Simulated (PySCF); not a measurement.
A homologous series of growing length: n-germane mercapto/mercapto. Isolated molecules, 0 K electronic values unless said otherwise. One relaxed conformer stands for each flexible species; it need not be the lowest. Strings in code marks are SMILES. All members: neutral, multiplicity 1. Level: B3LYP-D3(BJ)/def2-TZVP // B3LYP-D3(BJ)/def2-SVP (PySCF). B3LYP has the VWN-RPA correlation part, as in Gaussian. Delta-SCF ions had no search for a lower state.  The ionisation energy is E(N − 1 electrons) − E(N electrons) at the parent's geometry.

```json
[
 {"species": "`[SH][GeH2][GeH2][GeH2][GeH2][GeH2][GeH2][SH]`", "n (atoms other than H)": "8", "1/n": "0.1250", "vertical ionisation energy (Delta-SCF) (eV)": "7.95"},
 {"species": "`[SH][GeH2][GeH2][GeH2][GeH2][SH]`", "n (atoms other than H)": "6", "1/n": "0.1667", "vertical ionisation energy (Delta-SCF) (eV)": "withheld"},
 {"species": "`[SH][GeH2][GeH2][GeH2][SH]`", "n (atoms other than H)": "5", "1/n": "0.2000", "vertical ionisation energy (Delta-SCF) (eV)": "8.43"},
 {"species": "`[SH][GeH2][GeH2][SH]`", "n (atoms other than H)": "4", "1/n": "0.2500", "vertical ionisation energy (Delta-SCF) (eV)": "8.67"},
 {"species": "`[SH][GeH2][SH]` (H–S–Ge–S torsion -140°, S–Ge–S–H torsion -140°)", "n (atoms other than H)": "3", "1/n": "0.3333", "vertical ionisation energy (Delta-SCF) (eV)": "9.25"}
]
```

### Question
Fit vertical ionisation energy (Delta-SCF) = a + b·x to the 4 complete rows by least squares, with x = 1/n. Give a, b and the rms residual, and predict the withheld value.

### Answer
Means of the 4 rows: x̄ = 0.22707, ȳ = 8.575 eV. Σ(x − x̄)² = 0.022962 and Σ(x − x̄)(y − ȳ) = 0.1416, so b = 6.167 and a = ȳ − b·x̄ = 7.175 eV. The rms residual is 0.028 eV. At x = 0.1667 the line gives 8.20 eV. The run for `[SH][GeH2][GeH2][GeH2][GeH2][SH]` gave 8.24 eV, so the line is off by 0.04 eV, within twice the rms residual.

Codes: PySCF.
